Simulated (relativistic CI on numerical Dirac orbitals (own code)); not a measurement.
**Th⁷³⁺: q coefficients and field-shift factors**

These numbers are calculated, not measured: Dirac-Coulomb-Breit CI, separate exchange-only KLI orbitals for each configuration, derivatives by finite differences, unscaled Slater integrals, QED left out (own radial code, finite nucleus).

CI space (outside the closed core [Ne]): 3s2 3p5, 3s2 3p4 3d, 3s 3p6, 3s 3p5 3d, 3s 3p4 3d2, 3p6 3d, 3p5 3d2, 3p4 3d3. Double excitations out of closed p, d and f shells are left out; levels of such configurations are missing from the list, as are those of other unlisted configurations, and high levels can miss mixing partners.

With x = (α/α₀)² − 1 an excitation energy changes as ω = ω₀ + qx; K = 2q/ω₀ is the relative enhancement. Terms are leading LS components, so labels can repeat. The field-shift factor is F = δν/δ⟨r²⟩ for the transition from the lowest level.

Lowest level 3s2 3p5 2P°_3/2.

```csv
Level,ω₀ (cm⁻¹),q (cm⁻¹),K,F (GHz/fm²)
3s2 3p4 3d 4D_3/2,2438398,235900,0.194,58.3
3s2 3p4 3d 4D_5/2,2510265,241400,0.192,62.6
3s2 3p4 3d 4P_1/2,2518942,246400,0.196,34.1
3s2 3p4 3d 2F_7/2,2530880,215600,0.17,66
3s2 3p4 3d 2D_3/2,2756953,248000,0.18,70
3s2 3p4 3d 2F_7/2,4028790,1.857e+06,0.922,161
3s2 3p4 3d 4F_9/2,4048715,1.846e+06,0.912,172
3s2 3p4 3d 2P_1/2,4142935,1.894e+06,0.914,61.1
3s2 3p4 3d 2D_5/2,4360528,1.88e+06,0.862,163
3s2 3p4 3d 2P_3/2,4439580,1.891e+06,0.852,166
3s2 3p4 3d 2D_5/2,4487862,1.894e+06,0.844,144
3s2 3p5 2P°_1/2,7358743,1.012e+07,2.75,-4100
3s 3p6 2S_1/2,9488728,1.069e+07,2.25,-26000
3s2 3p4 3d 4D_1/2,9686146,1.039e+07,2.14,-6860
3s2 3p4 3d 4F_3/2,9782596,1.033e+07,2.11,-3990
3s2 3p4 3d 4F_5/2,9852865,1.031e+07,2.09,-3970
3s2 3p4 3d 2G_7/2,9863596,1.029e+07,2.09,-3980
3s2 3p4 3d 2D_5/2,10205344,1.037e+07,2.03,-4040
3s2 3p4 3d 2P_3/2,10245015,1.039e+07,2.03,-4040
3s2 3p4 3d 2P_1/2,10364286,1.057e+07,2.04,-12300
3s2 3p4 3d 4D_7/2,11303906,1.196e+07,2.12,-3900
3s2 3p4 3d 2P_3/2,11399488,1.197e+07,2.1,-3920
3s2 3p4 3d 2G_9/2,11436921,1.194e+07,2.09,-3900
```

At this charge energies of transitions that change n are usually good to better than 1 %, and those within a shell (Δn = 0) to a few per cent.
